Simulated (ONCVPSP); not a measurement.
# Pseudopotential generation for actinium (Ac): ONCV, LDA (Perdew-Zunger), scalar-relativistic.

| Item | Value |
| --- | --- |
| Element | Ac (Z = 89) |
| Generator | ONCVPSP 4.0.1 |
| Type | optimised norm-conserving Vanderbilt (ONCV) |
| Functional | LDA (Perdew-Zunger) |
| Relativity | scalar-relativistic |
| Frozen core | [Xe] 4f14 5d10 |
| Valence charge | 11 |
| Reference configuration | 6s2 6p6 6d1 7s2 |
| Partial waves | 6s+7s: rc 2.65 bohr, ncon 3, nbas 7, qcut 5.8 1/bohr, 2 projectors; 6p: rc 2.55 bohr, ncon 4, nbas 7, qcut 6.2 1/bohr, 2 projectors, debl 4 Ha; 6d: rc 3.55 bohr, ncon 4, nbas 8, qcut 3.7 1/bohr, 1 projector; f scattering state at 0.44 Ha: rc 3.30 bohr, ncon 4, nbas 9, qcut 3.6 1/bohr, 2 projectors, debl 2.1 Ha |
| Local potential | polynomial inside 1.60 bohr (lpopt 5, dvloc0 6 Ha) |
| Core correction | Teter function, fcfact 4, rcfact 1.2 |

In the f channel the program set the typed energies aside and used -0.004, 2.096 Ha.

All-electron outer shells of the reference configuration (LDA (Perdew-Zunger), scalar-relativistic, ld1.x):

| shell | level (eV) | outermost node (bohr) | outermost maximum (bohr) |
| --- | --- | --- | --- |
| 6s | -40.82 | 0.83 | 1.45 |
| 6p | -20.25 | 0.95 | 1.75 |
| 7s | -4.09 | 1.90 | 3.71 |
| 6d | -2.38 | 1.17 | 2.65 |

**Question.** Does the generator finish with these settings?

**Answer.** Yes, a potential is produced and its reference levels are reproduced.

**Question.** Estimate the cutoffs (Ha) at which the residual kinetic energy of the hardest occupied pseudo-wave falls to 1 and 0.1 mHa per electron.

**Answer.** 11 Ha and 13 Ha. The cutoffs count occupied waves only; projector 2 of the f channel, the hardest unoccupied one, needs 41 Ha at the loose tolerance.

**Question.** What does a ghost test show?

**Answer.** No bound ghost flagged; no localised positive-energy state flagged.

Its largest configuration-test error is -16 meV (6s2 6p5 6d1 7s2). 1 of 4 tests not solved or not reliable.

The ONCVPSP run behind this took 5.3 s of wall time on one thread (processor not recorded).
